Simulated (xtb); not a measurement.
xtb input:

```bash
xtb mol.xyz --gfn 1 --sp --chrg 0 --uhf 5
```
mol.xyz:
```
2

Re    -0.00000000    -0.00000000    -0.16820080
O      0.00000000     0.00000000     1.57688253
```

### Question
Which total energy does the run end on?

### Answer
-6.78420 Eh (GFN1-xTB).
